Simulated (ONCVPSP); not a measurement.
## Pseudopotential generation for barium: ONCV, PBEsol, scalar-relativistic.

Ba (Z = 56), optimised norm-conserving Vanderbilt (ONCV), made with ONCVPSP 4.0.1 (PBEsol, scalar-relativistic). Core [Xe], reference 6s2. Waves: 6s: rc 3.65 bohr, ncon 4, nbas 7, qcut 1.7 1/bohr, 2 projectors, debl 2.3 Ha; p scattering state at 0.02 Ha: rc 2.90 bohr, ncon 4, nbas 6, qcut 2.7 1/bohr, 2 projectors, debl 3.9 Ha; d scattering state at 0.29 Ha: rc 2.90 bohr, ncon 4, nbas 9, qcut 3.4 1/bohr, local. Local part: the d channel. Core correction: Teter function, fcfact 5, rcfact 1.35.

All-electron outer shells of the reference configuration (PBEsol, scalar-relativistic, ld1.x):

```tsv
shell	level (eV)	outermost node (bohr)	outermost maximum (bohr)
6s	-3.25	1.97	4.16
```

Task: Does this generation succeed?

Result: No. ONCVPSP 4.0.1 stopped with "test_data: must have ncon+3 <= nbas <= ncon+5, l= 1": the input breaks a rule of the program on the basis size: nbas must lie between ncon + 3 and ncon + 5.

Time and hardware: the ONCVPSP run behind this lasted 0.01 s of wall time on one thread (processor not recorded).
